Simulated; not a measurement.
The gradient vanishes at this geometry of silanone (point group C2v).

```xyz
4

Si    -0.0060     0.0334    -0.0004
O     -0.2768     1.5355    -0.0184
H     -1.0634    -1.0019    -0.0095
H      1.3463    -0.5671     0.0283
```
Charge 0, spin multiplicity 1.

Problem. Minimum or saddle, according to frozen-core CCSD(T)/def2-TZVP, unrestricted?

Solution. Minimum. Modes (cm⁻¹): 689, 702, 1015, 1211, 2258, 2274. No other multiplicity that converged ends lower. At this point <S²> of the reference = 0.00. The T1 diagnostic is 0.022, a warning sign for a single-reference method.
